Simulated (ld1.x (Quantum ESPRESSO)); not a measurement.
**PBE ultrasoft dataset for Au (Z = 79), scalar-relativistic all-electron reference.**

ld1.x (Quantum ESPRESSO) 7.5 input, shortened:

```
&input
   title='Au', zed=79., rel=1, dft='PBE', iswitch=3,
   config='[Xe] 4f14 5d10 6s1 6p0'
 /
 &inputp
   pseudotype=3, tm=.true., lloc=-2, rcloc=1.20,
   nlcc=.false.,
   which_augfun='PSQ', rmatch_augfun_nc=.true.
 /
8
5S  1  0   2.00   0.00  1.20  1.45  0.0
6S  2  0   1.00   0.00  1.20  1.45  0.0
5P  2  1   6.00   0.00  1.40  1.80  0.0
6P  3  1   0.00   0.00  1.40  1.80  0.0
5D  3  2  10.00   0.00  1.35  1.50  0.0
5D  3  2   0.00   2.50  1.35  1.50  0.0
4F  4  3  14.00   0.00  0.80  0.85  0.0
4F  4  3   0.00  -3.90  0.80  0.85  0.0
 &test
   configts(1)='4f14 5s2 5p6 5d10 6s1 6p0'
 /
```

Question: Is the overlap operator S = 1 + Σ q|β⟩⟨β| positive definite (Bessel basis up to 400 Ry)?

Answer: No: its lowest eigenvalue is -0.215, in the s channel, so the generalised eigenproblem breaks down once the basis is large enough.

Question: Tests: 4f14 5s2 5p6 5d10 6s0 6p0; 4f14 5s2 5p6 5d9 6s0 6p0; 4f14 5s2 5p6 5d8 6s0 6p0; 4f14 5s1 5p6 5d10 6s1 6p0; 4f14 5s2 5p6 5d9 6s2 6p0; 4f14 5s2 5p6 5d9 6s1 6p0; 4f14 5s2 5p5 5d10 6s1 6p0. Which has the largest error in its energy relative to the reference configuration, and how large is it?

Answer: 4f14 5s1 5p6 5d10 6s1 6p0, with -50 meV (all-electron minus pseudo) on +115.23 eV.

The ghost test of this file was not conclusive. Its overlap operator is not positive definite in a basis up to 400 Ry (lowest eigenvalue s -0.22), so the file is unfit for use: the generalised eigenproblem breaks down once the basis is large enough, and its test numbers describe a broken file.

The calculation behind this took 6.2 s (wall time) on one thread (processor not recorded).
